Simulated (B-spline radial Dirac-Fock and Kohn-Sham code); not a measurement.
The N6-O45O45 Auger spectrum of At⁵⁺

System: astatine as At⁵⁺, [Xe] 4f14 5d10 6s2, inside a Watson sphere of charge -5 and radius 3 Å (a model of the Madelung potential; inside it an electron's potential energy is raised by 24.0 eV).

The run's input, task.json:

```json
{"items": [{
  "Z": 85,
  "q": 5,
  "cfg": [[1, 0, 2], [2, 0, 2], [2, 1, 6], [3, 0, 2], [3, 1, 6], [3, 2, 10], [4, 0, 2], [4, 1, 6], [4, 2, 10], [4, 3, 14], [5, 0, 2], [5, 1, 6], [5, 2, 10], [6, 0, 2]],
  "A": 210,
  "rrms": 5.5391,
  "watson": [-5, 3.0],
  "do": ["binding", "quiet", "double"]
}]}
```

Command: `python xray_run.py task.json out`

The computed values come from a B-spline atomic structure program: Dirac-Fock energy differences between relaxed states, corrected for Breit and QED terms. The two-hole levels come from diagonalising the Coulomb interaction among the jj configurations; intensities are independent-particle Coulomb rates. Kinetic energies are from the vacuum level. Electron correlation is not included.

```
kinetic energy (eV)  J  leading jj holes (weight)  leading LS term (weight)
              63.06  0                O4O4 (0.89)                ¹S0 (0.72)
              67.78  2                O4O4 (0.93)                ¹D2 (0.44)
              70.06  4                O4O5 (0.96)                ¹G4 (0.93)
              70.54  1                O4O5 (1.00)                ³P1 (1.00)
              71.38  2                O4O5 (0.92)                ³P2 (0.51)
              72.25  0                O5O5 (0.89)                ³P0 (0.72)
              72.90  3                O4O5 (1.00)                ³F3 (1.00)
              75.07  2                O5O5 (0.98)                ¹D2 (0.50)
              76.66  4                O5O5 (0.96)                ³F4 (0.93)
```

The intensity is shared as follows: 67.78 eV 25.4 %, 70.06 eV 22.5 %, 63.06 eV 19.8 %, 71.38 eV 11.7 %, 70.54 eV 10.6 %, 72.90 eV 7.9 %, 76.66 eV 1.1 %, 75.07 eV 1.0 %, 72.25 eV 0.0 %.

The strongest line, by its leading LS label ¹D2, lies at 67.78 eV. The mean weight of the leading component is 0.95 in jj and 0.75 in LS coupling, so jj labels describe these levels better.
